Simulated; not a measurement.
Species: neutral antimony. Configuration: [Kr] 4d10 5s2 5p3. Calculated with a radial shooting solver on a logarithmic mesh with Libxc functionals: Dirac Kohn-Sham, exchange-only LDA, spin-unpolarised, spherical densities, finite nucleus; open shells fill j = l - 1/2 first; Fermi nuclear charge, rms radius 4.6802 fm.

Normalised radial functions P(r) = r R(r) (large component), r in bohr:

| r | 4d3/2 | 5s1/2 | 5p1/2 |
|---|---|---|---|
| 0.0009876 | 0.0000 | 0.0194 | 0.0007 |
| 0.001382 | 0.0000 | 0.0259 | 0.0011 |
| 0.001918 | 0.0000 | 0.0341 | 0.0017 |
| 0.002685 | 0.0001 | 0.0447 | 0.0027 |
| 0.003757 | 0.0001 | 0.0575 | 0.0044 |
| 0.005257 | 0.0003 | 0.0720 | 0.0073 |
| 0.007298 | 0.0007 | 0.0864 | 0.0119 |
| 0.01021 | 0.0018 | 0.0982 | 0.0198 |
| 0.01429 | 0.0043 | 0.1013 | 0.0323 |
| 0.01984 | 0.0102 | 0.0879 | 0.0505 |
| 0.02776 | 0.0236 | 0.0482 | 0.0757 |
| 0.03884 | 0.0528 | -0.0214 | 0.1038 |
| 0.05436 | 0.1108 | -0.1069 | 0.1230 |
| 0.07546 | 0.2101 | -0.1634 | 0.1116 |
| 0.1056 | 0.3589 | -0.1291 | 0.0455 |
| 0.1478 | 0.5162 | 0.0279 | -0.0726 |
| 0.2051 | 0.5706 | 0.2090 | -0.1732 |
| 0.287 | 0.3746 | 0.2145 | -0.1473 |
| 0.4016 | -0.1280 | -0.0607 | 0.0512 |
| 0.562 | -0.7336 | -0.3549 | 0.2630 |
| 0.7802 | -1.0610 | -0.2616 | 0.2352 |
| 1.092 | -0.9498 | 0.2297 | -0.0816 |
| 1.528 | -0.5802 | 0.6776 | -0.4579 |
| 2.121 | -0.2496 | 0.7433 | -0.6408 |
| 2.968 | -0.0685 | 0.4950 | -0.5751 |
| 4.153 | -0.0108 | 0.2071 | -0.3633 |
| 5.811 | -0.0008 | 0.0509 | -0.1596 |
| 8.067 | 0.0000 | 0.0067 | -0.0468 |
| 11.29 | 0.0000 | 0.0003 | -0.0077 |
| 15.8 | 0.0000 | 0.0000 | -0.0006 |
| 21.93 | 0.0000 | 0.0000 | 0.0000 |
| 30.69 | 0.0000 | 0.0000 | 0.0000 |

4d3/2: eigenvalue -32.601 eV, 1 radial node at r = 0.374 bohr, <r> = 1.03 bohr, 90 % of the charge inside 1.59 bohr. 5s1/2: eigenvalue -11.771 eV, 4 radial nodes at r = 0.0355, 0.141, 0.379, 0.949 bohr, <r> = 2.23 bohr, 90 % of the charge inside 3.31 bohr. 5p1/2: eigenvalue -4.268 eV, 3 radial nodes at r = 0.122, 0.374, 1.02 bohr, <r> = 2.88 bohr, 90 % of the charge inside 4.44 bohr.

The run behind this took 0.24 s of wall time on one thread (processor not recorded).
